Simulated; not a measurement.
Neutral fermium, configuration [Rn] 5f12 7s2.

All-electron calculation, scalar-relativistic Kohn-Sham, r2SCAN, spin-polarised, spherical densities, finite nucleus; open shells are filled with parallel spins first (spin-orbit coupling, left out, can overturn this in heavy ions); meta-GGA in the generalised Kohn-Sham scheme; Fermi nuclear charge, rms radius 5.89 fm (estimated from 0.836 A^(1/3) + 0.57 fm). Program: a radial shooting solver on a logarithmic mesh with Libxc functionals.

Energy parts (hartree):
part                       energy
total                 -34696.9124
kinetic                42396.3970
electron-nucleus      -89309.0556
Hartree                12766.3053
exchange-correlation    -550.5591

Orbitals (lengths in bohr, moments of r in powers of bohr; r(90%) holds 90 % of the orbital's charge):
| orbital | occ. | eigenvalue (hartree) | r(90%) | <r^2> |
|---|---|---|---|---|
| 1s down | 1 | -5244.531 | 0.0225 | 0.0002050 |
| 1s up | 1 | -5244.531 | 0.0225 | 0.0002050 |
| 2s up | 1 | -1014.870 | 0.0790 | 0.003025 |
| 2s down | 1 | -1014.870 | 0.0790 | 0.003025 |
| 2p up | 3 | -815.6669 | 0.0789 | 0.002845 |
| 2p down | 3 | -815.6668 | 0.0789 | 0.002845 |
| 3s up | 1 | -263.4783 | 0.191 | 0.01941 |
| 3s down | 1 | -263.4631 | 0.191 | 0.01941 |
| 3p up | 3 | -209.0695 | 0.204 | 0.02160 |
| 3p down | 3 | -209.0532 | 0.204 | 0.02160 |
| 3d up | 5 | -167.6920 | 0.193 | 0.01816 |
| 3d down | 5 | -167.6795 | 0.193 | 0.01816 |
| 4s up | 1 | -70.55987 | 0.399 | 0.08797 |
| 4s down | 1 | -70.55305 | 0.399 | 0.08798 |
| 4p up | 3 | -52.80184 | 0.439 | 0.1051 |
| 4p down | 3 | -52.79790 | 0.439 | 0.1051 |
| 4d up | 5 | -36.95552 | 0.464 | 0.1138 |
| 4d down | 5 | -36.95029 | 0.464 | 0.1138 |
| 4f up | 7 | -20.95788 | 0.467 | 0.1078 |
| 4f down | 7 | -20.94567 | 0.467 | 0.1078 |
| 5s up | 1 | -16.23068 | 0.801 | 0.3618 |
| 5s down | 1 | -16.19093 | 0.800 | 0.3611 |
| 5p up | 3 | -10.58055 | 0.915 | 0.4663 |
| 5p down | 3 | -10.52573 | 0.914 | 0.4653 |
| 5d up | 5 | -5.15094 | 1.08 | 0.6288 |
| 5d down | 5 | -5.08672 | 1.08 | 0.6283 |
| 6s up | 1 | -2.27334 | 1.79 | 1.763 |
| 6s down | 1 | -2.22585 | 1.80 | 1.781 |
| 6p up | 3 | -0.96401 | 2.33 | 2.899 |
| 6p down | 3 | -0.93493 | 2.35 | 2.949 |
| 5f up | 7 | -0.21568 | 1.79 | 1.540 |
| 5f down | 5 | -0.15853 | 1.84 | 1.625 |
| 7s up | 1 | -0.15323 | 5.76 | 17.16 |
| 7s down | 1 | -0.15023 | 5.84 | 17.61 |
| 7p up | 0 | -0.02128 | 8.21 | 35.69 |
| 7p down | 0 | -0.02084 | 8.16 | 35.18 |
| 6d up | 0 | -0.01278 | 6.17 | 17.29 |
| 6d down | 0 | -0.00752 | 6.36 | 18.32 |

The highest occupied level is 7s down at -4.088 eV. For comparison, the ionisation energy in NIST's Atomic Spectra Database is 6.5 eV (semi-empirical). In exact Kohn-Sham theory the highest level is minus the ionisation energy, but local and semilocal functionals leave it too shallow, through self-interaction and a potential that decays too fast; potentials with the right tail come closer. The spin density at the nucleus is 2.66 e/bohr^3 (1s 0.05, 2s -0.94, 3s -17.05, 4s 21.93, 5s -59.64, 6s 50.69, 7s 7.62). The electron density at the nucleus is 1.368e+07 e/bohr^3 (large components only). Summed over all electrons, <r^2> = 88.39 bohr^2, which gives a Langevin (diamagnetic) susceptibility term of -70 x 10^-6 cm^3/mol. The density falls to 0.001 e/bohr^3 at r = 5.06 bohr. Spin moment in Bohr magnetons: 2.

The calculation behind this took 0.38 s of wall time on one thread (processor not recorded).
